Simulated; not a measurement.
Reactions of H$_{6}$O$_{2}$Si$_{2}$ (`O[SiH2][SiH2]O`).

Isolated molecules relaxed with PBE0-D4/def2-TZVP; ΔE leaves out vibrations. CCSD(T)/CBS adds triple-zeta CCSD(T) − MP2 to the extrapolated MP2 energy (def2 sets, frozen cores). This one scheme is used for every species. Functionals use def2-TZVPP. B3LYP here is the variant with VWN-RPA as its local correlation; programs differ in this. Open shells (•) are unrestricted, without spin–orbit coupling. Elements past krypton have def2 core potentials. For Ge, I, Sc outer-core shells are correlated without core-valence functions, which leaves a few kJ/mol of doubt a bond. Scalar relativity is left out up to krypton. One conformer a species, not always the lowest.

| reaction | B3LYP-D4 (kJ/mol) | PBE0-D4 (kJ/mol) | PBE-D4 (kJ/mol) | CCSD(T)/CBS(def2) (kJ/mol) |
| --- | --- | --- | --- | --- |
| `O[SiH2][SiH2]O` + `[SiH3]O[CH2][ZnH]` → `O[SiH2][SiH2][ZnH]` + `OCO[SiH3]` | 67 | 51 | 50 | 71 |
| `O[SiH2][SiH2]O` + `BI` → `B[SiH2][SiH2]O` + `OI` | 303 | 305 | 286 | 315 |
| `O[SiH2][SiH2]O` + `[SiH3]S` → `O[SiH2][SiH2]S` + `O[SiH3]` | -10 | -11 | -11 | -10 |
| `O[SiH2][SiH2]O` + `O[SiH](F)CS` → `O[SiH2]C[SiH](O)F` + `O[SiH2]S` | -166 | -165 | -157 | -172 |
| `O[SiH2][SiH2]O` + `CC(O)O[SiH3]` → `O[SiH2][SiH2]O[SiH3]` + `CC(O)O` | -27 | -26 | -24 | -26 |
| `O[SiH2][SiH2]O` + `[SiH3]`• → `O[SiH][SiH2]O`• + SiH₄ | -14 | -12 | -16 | -9 |
| `O[SiH2][SiH2]O` + `O[BH][GeH3]` → `O[SiH2][BH][GeH3]` + `O[SiH2]O` | 36 | 40 | 46 | 27 |
| `O[SiH2][SiH2]O` + `CBF` → `CB(F)[SiH2]O` + `O[SiH3]` | 23 | 25 | 25 | 22 |
| `O[SiH2][SiH2]O` + `[NH2][Sc]([O][SiH3])[O][SiH3]` → `O[SiH2][SiH2]O[SiH3]` + `[NH2][Sc]([OH])[O][SiH3]` | 6 | 9 | 8 | 11 |
| `O[SiH2][SiH2]O` + `O=CSC=S` → `O=CS[SiH2]O` + `O[SiH2]C=S` | -100 | -97 | -87 | -113 |

Largest T1 diagnostic: 0.019, for `O=CSC=S`.

Wall times of runs on species here (3 to 14 atoms): PBE-D4/def2-TZVPP single point (29 runs), 0.5 to 9.5 s each on 2 to 4 threads, plus one NVIDIA H100 GPU for 3 of the runs; PBE0-D4/def2-TZVP vibrational analysis (23 runs), 5 s to 4 min each on 2 to 4 threads, plus one NVIDIA H100 GPU for 2 of the runs. They ran on various AMD EPYC, Arm Neoverse and Intel Xeon processors (where recorded). Some hosts and some GPUs were shared, and the program was a development build.
